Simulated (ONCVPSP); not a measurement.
**PBE ONCV dataset for N (Z = 7), scalar-relativistic all-electron reference.**

The input file (ONCVPSP 4.0.1):

```
# ATOM AND REFERENCE CONFIGURATION
# atsym  z   nc   nv     iexc    psfile
  N 7.00    1    2        4      upf
#
#   n    l    f
    1    0    2.00
    2    0    2.00
    2    1    3.00
#
# PSEUDOPOTENTIAL AND OPTIMIZATION
# lmax
    2
#
#   l,   rc,      ep,       ncon, nbas, qcut
    0    0.85    0.00    4    7    8.40
    1    1.40    0.00    4    7   11.60
    2    1.30    0.32    4    8    7.30
#
# LOCAL POTENTIAL
# lloc, lpopt,  rc(5),   dvloc0
    0    5    0.85    0.00
#
# VANDERBILT-KLEINMAN-BYLANDER PROJECTORs
# l, nproj, debl
    0    0    3.40
    1    2    2.60
    2    2    1.30
#
# MODEL CORE CHARGE
# icmod, fcfact, rcfact
    0    0.00    0.00
#
# LOG DERIVATIVE ANALYSIS
# epsh1, epsh2, depsh
   -2.00    5.00    0.02
#
# OUTPUT GRID
# rlmax, drl
    6.00    0.01
#
# TEST CONFIGURATIONS
# ncnf
    4
# nvcnf
#   n    l    f
    2
    2    0    2.00
    2    1    2.00
#
    2
    2    0    2.00
    2    1    1.00
#
    2
    2    0    2.00
    2    1    0.00
#
    2
    2    0    1.00
    2    1    4.00
#
```

Command:

```bash
oncvpsp.x < N.dat > N.out
```

Resulting log (shortened: citation, most of the input echo, consistency checks and plot data are left out):

```
ONCVPSP  (Optimized Norm-Conservinng Vanderbilt PSeudopotential)
scalar-relativistic version 4.0.1

#   n    l    f        energy (Ha)
    1    0    2.00    -1.4138222E+01
    2    0    2.00    -6.8290674E-01
    2    1    3.00    -2.6054783E-01

Reference configufation results
  iterations    23
  all-electron total energy (Ha)   -5.44530351D+01

Begin loop to  construct optimized pseudo wave functions
and semi-local pseudopoentials for all angular momenta

Calculating optimized projector #   1

 for l=   0

    Fraction of norm inside rc  0.215433
    Optimizing pswf for qcut=   8.39 a_B^-1,  ecut=  35.24 Ha
    Residual kinetic energy error=  2.55D-04 Ha

    Energy error per electron        Cutoff
         Ha          eV             Ha
         0.01000     0.27211       20.49
         0.00100     0.02721       30.08
         0.00010     0.00272       43.04
         0.00001     0.00027      114.28

   Wellstate for l =  1  n =  4
     eigenvalue =   2.3395
     asymptotic potential =   2.8395
     half-point radius =  3.2282

Calculating optimized projector #   1

 for l=   1

    Fraction of norm inside rc  0.551652
    Optimizing pswf for qcut=  11.59 a_B^-1,  ecut=  67.20 Ha
    Residual kinetic energy error=  4.65D-09 Ha

    Energy error per electron        Cutoff
         Ha          eV             Ha
         0.01000     0.27211       25.09
         0.00100     0.02721       35.15
         0.00010     0.00272       43.74
         0.00001     0.00027       50.67

Calculating optimized projector #   2

 for l=   1

    Fraction of norm inside rc  0.103111
    Optimizing pswf for qcut=  11.59 a_B^-1,  ecut=  67.20 Ha
    Residual kinetic energy error=  5.20D-08 Ha

    Energy error per electron        Cutoff
         Ha          eV             Ha
         0.01000     0.27211       27.10
         0.00100     0.02721       38.25
         0.00010     0.00272       47.51
         0.00001     0.00027       55.15

   Wellstate for l =  2  n =  3
     eigenvalue =   0.3200
     asymptotic potential =   0.8200
     half-point radius =  6.8355

   Wellstate for l =  2  n =  4
     eigenvalue =   1.6200
     asymptotic potential =   2.1200
     half-point radius =  3.8529

Calculating optimized projector #   1

 for l=   2

    Fraction of norm inside rc  0.004836
    Optimizing pswf for qcut=   7.29 a_B^-1,  ecut=  26.55 Ha
    Residual kinetic energy error=  1.11D-06 Ha

    Energy error per electron        Cutoff
         Ha          eV             Ha
         0.01000     0.27211        1.50
         0.00100     0.02721        5.19
         0.00010     0.00272       12.01
         0.00001     0.00027       19.59

Calculating optimized projector #   2

 for l=   2

    Fraction of norm inside rc  0.081058
    Optimizing pswf for qcut=   7.29 a_B^-1,  ecut=  26.55 Ha
    Residual kinetic energy error=  4.65D-05 Ha

    Energy error per electron        Cutoff
         Ha          eV             Ha
         0.01000     0.27211        8.85
         0.00100     0.02721       16.78
         0.00010     0.00272       24.30
         0.00001     0.00027       32.12

Construct Vanderbilt / Kleinmman-Bylander projectors

B matrix Hermiticity error, ll=   1
   1   2   -9.6397E-05

  Orthonormal projector coefficients -1.2153E+01 -1.7014E+00

B matrix Hermiticity error, ll=   2
   1   2    3.1059E-06

  Orthonormal projector coefficients -5.3271E+00 -1.8031E+00

Pseudoatom total energy   -9.639868

Diagnostic tests using Vanderbilt-Kleinman-Bylander pseudopotentials
  1 or more projectors used as specified by nproj input data

   l    rcore       rmatch      e in        delta e   norm test  slope test

   0   0.8532584   0.8791652  -0.6829067  -0.0000090   1.0000014   0.9999830

   1   1.4018870   1.4444513  -0.2605478  -0.0000030   1.0000244   1.0000358
   1   1.4018870   1.4444513   2.3394522   0.0000213   1.0001144   1.0001144

   2   1.3047798   1.3443958   0.3200000   0.0000126   1.0000443   1.0000443
   2   1.3047798   1.3443958   1.6200000   0.0000291   1.0000733   1.0000733

 Testing for bound ghosts
   n   l    E NL Schr. Eq   E Basis Diag.   E Cutoff

   2   1       -0.260551       -0.248820    112.70

 Testing for highly-localized positive-energy ghosts
       l    <radius>/rc     E Basis Diag.   E Cutoff

Test configuration 0

   n   l     f        eae           eps        diff
   1   0  2.0000  -14.13822183
   2   0  2.0000   -0.68290674   -0.68291573   -8.99D-06
   2   1  3.0000   -0.26054783   -0.26055081   -2.99D-06

    Total energies and differences
      AE_ref= -5.44530351D+01  AE_tst= -5.44530351D+01  dif=  0.00D+00
      PS_ref= -9.63986824D+00  PS_tst= -9.63986824D+00  dif=  5.33D-14
      PSP excitation error= -5.33D-14

Test configuration 1

   n   l     f        eae           eps        diff
   1   0  2.0000  -14.76144207
   2   0  2.0000   -1.19296401   -1.19288339    8.06D-05
   2   1  2.0000   -0.76027961   -0.75940017    8.79D-04

    Total energies and differences
      AE_ref= -5.44530351D+01  AE_tst= -5.39535657D+01  dif=  4.99D-01
      PS_ref= -9.63986824D+00  PS_tst= -9.14066840D+00  dif=  4.99D-01
      PSP excitation error=  2.70D-04

Test configuration 2

   n   l     f        eae           eps        diff
   1   0  2.0000  -15.57681778
   2   0  2.0000   -1.80659260   -1.80467405    1.92D-03
   2   1  1.0000   -1.37852229   -1.37305230    5.47D-03

    Total energies and differences
      AE_ref= -5.44530351D+01  AE_tst= -5.28932188D+01  dif=  1.56D+00
      PS_ref= -9.63986824D+00  PS_tst= -8.08295425D+00  dif=  1.56D+00
      PSP excitation error=  2.90D-03

Test configuration 3

   n   l     f        eae           eps        diff
   1   0  2.0000  -16.56788995
   2   0  2.0000   -2.50354763   -2.49341052    1.01D-02

    Total energies and differences
      AE_ref= -5.44530351D+01  AE_tst= -5.11629894D+01  dif=  3.29D+00
      PS_ref= -9.63986824D+00  PS_tst= -6.36482299D+00  dif=  3.28D+00
      PSP excitation error=  1.50D-02

Test configuration 4

   n   l     f        eae           eps        diff
   1   0  2.0000  -14.16868230
   2   0  1.0000   -0.69934346   -0.69915178    1.92D-04
   2   1  4.0000   -0.27594888   -0.27619439   -2.46D-04

    Total energies and differences
      AE_ref= -5.44530351D+01  AE_tst= -5.40301448D+01  dif=  4.23D-01
      PS_ref= -9.63986824D+00  PS_tst= -9.21718598D+00  dif=  4.23D-01
      PSP excitation error=  2.08D-04
```

The run took about 2.6 s on one core of a shared server CPU.
